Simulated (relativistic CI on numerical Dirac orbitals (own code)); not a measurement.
Method of calculation: Dirac-Coulomb-Breit CI, orbitals from a KLI potential per configuration, model QED, unscaled Slater integrals (own radial code, finite nucleus).

The strongest absorption lines from the ground level of an ion, among the configurations computed and to levels below about 881 eV (vacuum wavelength in Å, gf): 23.200 (1.4), 28.718 (2.1), 28.790 (5.1), 28.866 (6), 33.175 (2.6), 33.279 (0.64), 34.617 (0.87), 57.372 (2.5).

Problem. Which ion is it?
A. Lr38+
B. Rg46+
C. Rg44+
D. Mc50+

Solution. B. Rg46+ has 65 electrons and the ground level 4f14.5s2.5p3 2P°_3/2; the strongest line goes to 4f14.5s2.5p2.5d 2D_5/2. The pattern of lines fixes the number of electrons, and along that sequence the line energies rise steadily with the charge (about as its square where n changes within one kind of shell, about linearly where n is kept but much faster in heavy ions where fine structure, which grows about as Z⁴, sets the gap, and irregularly where shells cross), which fixes Z. Configurations outside the model, such as inner-shell arrays, can give stronger lines. At this charge energies of transitions that change n are usually good to better than 1 %, and those within a shell (Δn = 0) to a few per cent.

LS names give the leading component of a level, which can be under half, so a name can repeat, a term be missing and a line seem to break the LS rules.

Run time: the run behind this needed 1.8 s of wall time on one thread (processor not recorded).
